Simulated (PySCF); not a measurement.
Isomers of C7H6OS.

All values: PBE0/pcSseg-1 (PySCF) at GFN2-xTB geometries, gas phase, one conformer each.

(1) Rank by dipole moment, lowest first.
A. `Cc1cc2occc2s1`
B. `[O:1]=[CH:2][c:3]1[cH:4][cH:5][c:6]([SH:7])[cH:8][cH:9]1` with O1–C2–C3–C4 180°, C5–C6–S7–H 180°
C. `[CH:1]#[C:2][c:3]1[cH:4][cH:5][c:6]([S:7][CH3:8])[o:9]1` with C5–C6–S7–C8 180°
D. `[O:1]=[CH:2][c:3]1[cH:4][cH:5][cH:6][cH:7][c:8]1[SH:9]` with O1–C2–C3–C4 180°, C7–C8–S9–H 180°

(2) Rank by HOMO–LUMO gap, lowest first.
A. `s1c2c(occ2)cc1C`
B. `[O:1]=[CH:2][c:3]1[cH:4][cH:5][cH:6][cH:7][c:8]1[SH:9]` with O1–C2–C3–C4 180°, C7–C8–S9–H 180°
C. `[CH:1]#[C:2][c:3]1[cH:4][cH:5][c:6]([S:7][CH3:8])[o:9]1` with C5–C6–S7–C8 180°
D. `[O:1]=[CH:2][c:3]1[cH:4][cH:5][c:6]([SH:7])[cH:8][cH:9]1` with O1–C2–C3–C4 180°, C5–C6–S7–H 180°

(3) Rank by HOMO energy, lowest first.
A. `[O:1]=[CH:2][c:3]1[cH:4][cH:5][cH:6][cH:7][c:8]1[SH:9]` with O1–C2–C3–C4 180°, C7–C8–S9–H 180°
B. `Cc1cc2occc2s1`
C. `[O:1]=[CH:2][c:3]1[cH:4][cH:5][c:6]([SH:7])[cH:8][cH:9]1` with O1–C2–C3–C4 180°, C5–C6–S7–H 180°
D. `[CH:1]#[C:2][c:3]1[cH:4][cH:5][c:6]([S:7][CH3:8])[o:9]1` with C5–C6–S7–C8 180°

Results:

(1) A (0.48 D), C (0.66 D), B (2.74 D), D (3.30 D).

(2) B (4.44 eV), D (4.95 eV), C (5.08 eV), A (5.53 eV).

(3) C (-6.86 eV), A (-6.61 eV), B (-6.00 eV), D (-5.79 eV).

All values together:

| SMILES | μ (D) | HOMO (eV) | LUMO (eV) | lowest IAO charge (e) | highest IAO charge (e) | lowest Hirshfeld charge (e) | highest Hirshfeld charge (e) |
| --- | --- | --- | --- | --- | --- | --- | --- |
| O=Cc1ccc(S)cc1 | 2.74 | -6.86 | -1.91 | -0.404 (O) | +0.249 (C) | -0.230 (O) | +0.114 (C) |
| Cc1cc2occc2s1 | 0.48 | -6.00 | -0.47 | -0.426 (C) | +0.287 (S) | -0.119 (C) | +0.081 (S) |
| O=Cc1ccccc1S | 3.30 | -6.61 | -2.17 | -0.402 (O) | +0.244 (C) | -0.196 (O) | +0.119 (C) |
| C#Cc1ccc(SC)o1 | 0.66 | -5.79 | -0.71 | -0.500 (C) | +0.205 (H) | -0.115 (C) | +0.094 (H) |

Conformers: `[O:1]=[CH:2][c:3]1[cH:4][cH:5][c:6]([SH:7])[cH:8][cH:9]1` with O1–C2–C3–C4 180°, C5–C6–S7–H 180°; `[O:1]=[CH:2][c:3]1[cH:4][cH:5][cH:6][cH:7][c:8]1[SH:9]` with O1–C2–C3–C4 180°, C7–C8–S9–H 180°; `[CH:1]#[C:2][c:3]1[cH:4][cH:5][c:6]([S:7][CH3:8])[o:9]1` with C5–C6–S7–C8 180°.

Time and hardware: 4 timed runs behind this (PBE0/pcSseg-1 NMR shielding; inputs of 15 atoms) needed 27 s to 3.1 min of wall time each, on one thread of Arm Neoverse N1 or Intel Xeon at 2.5 GHz (where recorded). Some hosts were shared, so the times are rough.
